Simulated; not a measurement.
One composition, many first guesses: WOCl4. Multiplicity 1 throughout.

Calculation: PBE0/def2-TZVP with def2 ECPs, restricted as run.

ΔE is the electronic energy of the final structure above the lowest one found. Bonds are judged by distance (1.2 times the sum of covalent radii, 1.32 for bridging hydrogen, 1.5 where pieces are held stiffly; atoms across a flat four-ring of two O, N, S or halogen bridges, and doubly bridged s-block atoms, are not joined). A few starts can't show that the lowest structure is among them.
Spin–orbit coupling is left out, which matters for heavy atoms.
E, F: The multiplicity was held at 1; other spin states were not compared, and one may lie lower.
E, F: Distances between the pieces and their soft modes are only loosely converged.

|  | start | first stationary point | final structure | point group | ΔE (kcal/mol) |
|---|---|---|---|---|---|
| A | trigonal bipyramidal, trans Cl/Cl | minimum | same bonds, square pyramidal, O at the apex, trans Cl/Cl, Cl/Cl | C4v | 0.0 |
| B | trigonal bipyramidal, trans Cl/O | minimum | same bonds, trigonal bipyramidal, trans Cl/O; against C: Cl–W 2.25/2.38 against 2.29 Å; sorted bond angles differing by up to 76° | C3v | … |
| C | square pyramidal, O at the apex, trans Cl/Cl, Cl/Cl | minimum | same bonds, square pyramidal, O at the apex, trans Cl/Cl, Cl/Cl | C4v | 0.0 |
| D | square pyramidal, Cl at the apex, trans Cl/Cl, Cl/O | minimum | same bonds, square pyramidal, O at the apex, trans Cl/Cl, Cl/Cl | C4v | 0.0 |
| E | pentagonal planar | very flat minimum | complex of Cl2OW + Cl2 (closest contact Cl···Cl 3.7 Å) | Cs | 100.3 |
| F | pentagonal planar | very flat minimum | complex of Cl2OW + Cl2 (closest contact Cl···Cl 3.7 Å) | Cs | 100.3 |

Question: Estimate the withheld entries.

Answer: 
- B, ΔE (kcal/mol): 13.7
